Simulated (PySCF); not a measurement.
C2H5FO2Si, SMILES C[Si@H](F)C(=O)O.

Geometry optimised at B3LYP-D3(BJ)/def2-SVP. The structure was generated by enumeration; whether it is a known compound was not checked. One conformer was computed; it need not be the lowest.

Two levels are set side by side: PBE/def2-TZVP (PySCF) and CAM-B3LYP/def2-TZVP (PySCF). Same geometry, gas phase. Differences are taken from unrounded values.

```tsv
quantity	CAM-B3LYP
orbital gap (eV)	9.79
highest occupied level (eV)	-9.50
lowest empty level (eV)	0.29
dipole moment (D)	0.66
mean polarisability (bohr³)	53.7
```

What does PBE give, and how far is it from CAM-B3LYP? (Estimate from the structure and the level; the computed values follow.)


```tsv
quantity	PBE	PBE minus CAM-B3LYP
orbital gap (eV)	4.56	-5.23
highest occupied level (eV)	-6.48	3.02
lowest empty level (eV)	-1.92	-2.21
dipole moment (D)	0.69	0.03
mean polarisability (bohr³)	57.2	3.5
```

PBE's occupied levels lie high since its potential decays too fast outside the molecule; exact exchange lowers them and widens the gap. Loosely held outer electrons make PBE densities more polarisable. Differences between two approximate levels are no errors against the true value.

Rough cost on one machine, each run with all the roots and properties that it gave: CAM-B3LYP against PBE within a factor of 2.
